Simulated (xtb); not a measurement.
Here is a job for xtb: dimethylsilane, whose ground state is a closed-shell singlet, run as an excited triplet at a fixed, unrelaxed geometry.
```
$ xtb mol.xyz --gfn 2 --uhf 2 --etemp 3000 --json

# file mol.xyz
11

Si     0.05110000    -0.57980000    -0.49790000
C      1.46950000     0.59420000    -0.03350000
C     -1.51350000    -0.09470000     0.46240000
H      0.42590000    -1.96030000    -0.16160000
H     -0.20990000    -0.48830000    -1.94100000
H      1.22740000     1.62610000    -0.27310000
H      2.37890000     0.33910000    -0.56950000
H      1.69260000     0.54890000     1.02900000
H     -2.34250000    -0.75140000     0.21540000
H     -1.82230000     0.92170000     0.23390000
H     -1.35710000    -0.15550000     1.53600000
```

Q: What does this run give for the total energy (a free energy at this electronic temperature), dipole moment, partial charges in atom order?

A: 
```yaml
total energy (a free energy at this electronic temperature): -9.8519 Eh
dipole_moment: 1.39 D
partial_charges_in_atom_order: Si1 0.24, C2 -0.15, C3 -0.15, H4 -0.03, H5 -0.03, H6 0.02, H7 0.01, H8 0.02, H9 0.01, H10 0.02, H11 0.02
```
